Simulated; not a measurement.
Born–Oppenheimer molecular dynamics of C₂H₇NOSSn (13 atoms, charge 0, multiplicity 1). It goes on from the last frame of an earlier run, with new velocities.

These are results of an electronic-structure code, RKS PBE/def2-SVP, not measurements.

| Quantity | Value |
| --- | --- |
| ensemble | NVE (velocity Verlet) |
| time step | 0.5 fs |
| steps asked | 100 |
| starting velocities drawn for | 300 K |
| seed | 975623 |

Frames 1 fs apart, positions in Å.

Velocities at 30 fs (Å/ps):

```
C 4.25 -1.36 2.66
N 1.00 0.89 -3.48
C -2.23 10.96 3.30
S -0.42 -2.87 -1.87
O -8.13 7.11 0.92
Sn 1.29 -0.97 0.56
H -3.82 1.77 7.39
H -49.60 5.15 -13.98
H 5.26 -38.52 12.16
H -32.08 -3.58 3.75
H -10.81 -0.64 -27.61
H 40.00 4.49 -22.00
H 3.51 -2.53 -3.45
```

```xyz
13
Properties=species:S:1:pos:R:3 time_fs=30 energy_less_start_eV=-0.263 T=485
C -1.817 1.217 -0.521
N -0.734 1.374 0.489
C 0.014 0.370 0.530
S 1.533 0.296 1.582
O -0.163 -0.816 -0.091
Sn 1.519 -1.963 -0.571
H -1.921 2.204 -0.871
H -1.658 0.393 -1.309
H -2.787 1.023 0.051
H 1.919 1.615 1.262
H 0.866 -3.109 -1.444
H 2.718 -0.956 -1.011
H 2.169 -2.988 0.758
13
Properties=species:S:1:pos:R:3 time_fs=31 energy_less_start_eV=-0.403 T=583
C -1.813 1.215 -0.518
N -0.734 1.375 0.485
C 0.012 0.380 0.534
S 1.532 0.293 1.580
O -0.171 -0.809 -0.090
Sn 1.520 -1.964 -0.570
H -1.927 2.214 -0.870
H -1.708 0.403 -1.319
H -2.778 0.984 0.061
H 1.886 1.607 1.268
H 0.850 -3.116 -1.479
H 2.762 -0.948 -1.037
H 2.171 -2.988 0.753
13
Properties=species:S:1:pos:R:3 time_fs=32 energy_less_start_eV=-0.523 T=666
C -1.810 1.212 -0.514
N -0.734 1.377 0.481
C 0.012 0.388 0.538
S 1.532 0.291 1.578
O -0.179 -0.802 -0.089
Sn 1.522 -1.965 -0.569
H -1.938 2.235 -0.881
H -1.756 0.422 -1.323
H -2.762 0.947 0.065
H 1.853 1.592 1.276
H 0.825 -3.132 -1.528
H 2.809 -0.936 -1.068
H 2.169 -2.982 0.746
13
Properties=species:S:1:pos:R:3 time_fs=33 energy_less_start_eV=-0.527 T=669
C -1.807 1.210 -0.508
N -0.735 1.379 0.476
C 0.013 0.394 0.542
S 1.531 0.289 1.576
O -0.187 -0.795 -0.088
Sn 1.523 -1.966 -0.568
H -1.954 2.257 -0.898
H -1.798 0.446 -1.321
H -2.740 0.912 0.064
H 1.821 1.575 1.287
H 0.795 -3.152 -1.584
H 2.854 -0.925 -1.102
H 2.165 -2.972 0.738
13
Properties=species:S:1:pos:R:3 time_fs=34 energy_less_start_eV=-0.417 T=592
C -1.806 1.208 -0.502
N -0.737 1.381 0.470
C 0.016 0.397 0.546
S 1.531 0.287 1.574
O -0.194 -0.788 -0.087
Sn 1.524 -1.967 -0.567
H -1.973 2.273 -0.917
H -1.832 0.472 -1.319
H -2.714 0.882 0.061
H 1.793 1.561 1.300
H 0.764 -3.170 -1.644
H 2.894 -0.918 -1.138
H 2.157 -2.958 0.728
13
Properties=species:S:1:pos:R:3 time_fs=35 energy_less_start_eV=-0.267 T=488
C -1.806 1.209 -0.496
N -0.739 1.384 0.464
C 0.020 0.398 0.551
S 1.530 0.285 1.572
O -0.201 -0.781 -0.086
Sn 1.526 -1.968 -0.566
H -1.995 2.277 -0.934
H -1.856 0.495 -1.319
H -2.690 0.857 0.059
H 1.769 1.555 1.312
H 0.735 -3.181 -1.702
H 2.925 -0.916 -1.173
H 2.148 -2.941 0.719
13
Properties=species:S:1:pos:R:3 time_fs=36 energy_less_start_eV=-0.161 T=413
C -1.808 1.212 -0.490
N -0.742 1.387 0.458
C 0.025 0.397 0.555
S 1.529 0.284 1.571
O -0.207 -0.775 -0.086
Sn 1.527 -1.969 -0.566
H -2.019 2.267 -0.946
H -1.867 0.512 -1.324
H -2.671 0.836 0.059
H 1.752 1.560 1.325
H 0.710 -3.184 -1.755
H 2.945 -0.921 -1.208
H 2.138 -2.924 0.713
13
Properties=species:S:1:pos:R:3 time_fs=37 energy_less_start_eV=-0.135 T=395
C -1.810 1.217 -0.484
N -0.744 1.391 0.451
C 0.030 0.393 0.559
S 1.528 0.282 1.569
O -0.212 -0.769 -0.085
Sn 1.529 -1.970 -0.565
H -2.045 2.243 -0.951
H -1.865 0.523 -1.334
H -2.661 0.819 0.065
H 1.740 1.576 1.339
H 0.690 -3.177 -1.801
H 2.954 -0.933 -1.240
H 2.126 -2.907 0.710
13
Properties=species:S:1:pos:R:3 time_fs=38 energy_less_start_eV=-0.165 T=415
C -1.813 1.224 -0.479
N -0.746 1.395 0.445
C 0.035 0.389 0.563
S 1.526 0.280 1.567
O -0.217 -0.763 -0.084
Sn 1.530 -1.971 -0.564
H -2.072 2.210 -0.950
H -1.851 0.528 -1.348
H -2.661 0.805 0.077
H 1.734 1.600 1.353
H 0.677 -3.158 -1.837
H 2.951 -0.953 -1.269
H 2.116 -2.892 0.712
13
Properties=species:S:1:pos:R:3 time_fs=39 energy_less_start_eV=-0.207 T=445
C -1.818 1.232 -0.474
N -0.747 1.399 0.438
C 0.040 0.384 0.566
S 1.524 0.278 1.566
O -0.221 -0.758 -0.083
Sn 1.532 -1.972 -0.564
H -2.102 2.175 -0.943
H -1.824 0.530 -1.362
H -2.667 0.794 0.092
H 1.731 1.625 1.369
H 0.671 -3.128 -1.863
H 2.937 -0.981 -1.294
H 2.106 -2.880 0.721
13
Properties=species:S:1:pos:R:3 time_fs=40 energy_less_start_eV=-0.251 T=476
C -1.824 1.239 -0.470
N -0.746 1.402 0.432
C 0.043 0.379 0.568
S 1.523 0.276 1.564
O -0.224 -0.754 -0.082
Sn 1.533 -1.972 -0.563
H -2.136 2.148 -0.934
H -1.787 0.532 -1.371
H -2.679 0.788 0.107
H 1.732 1.648 1.388
H 0.673 -3.088 -1.878
H 2.912 -1.014 -1.316
H 2.096 -2.872 0.737
13
Properties=species:S:1:pos:R:3 time_fs=41 energy_less_start_eV=-0.330 T=532
C -1.831 1.245 -0.467
N -0.744 1.405 0.427
C 0.045 0.374 0.569
S 1.522 0.275 1.563
O -0.227 -0.751 -0.082
Sn 1.534 -1.973 -0.563
H -2.174 2.136 -0.926
H -1.743 0.535 -1.372
H -2.690 0.786 0.121
H 1.735 1.664 1.410
H 0.681 -3.039 -1.882
H 2.877 -1.053 -1.334
H 2.088 -2.867 0.758
```

Of the whole run (50 fs, mean temperature of the second half 522 K): The conserved energy stayed within 0.23 meV per atom of its start (net change -0.15 meV per atom), so the integration is sound. The kinetic energy rose, since the run started high on the potential surface and went downhill. A run of 0.05 ps of so small a system gives no equilibrium averages.

Time of the run: 6.1 min on 2 threads of Arm Neoverse N1, with other jobs on the host, peak memory 0.18 GiB.
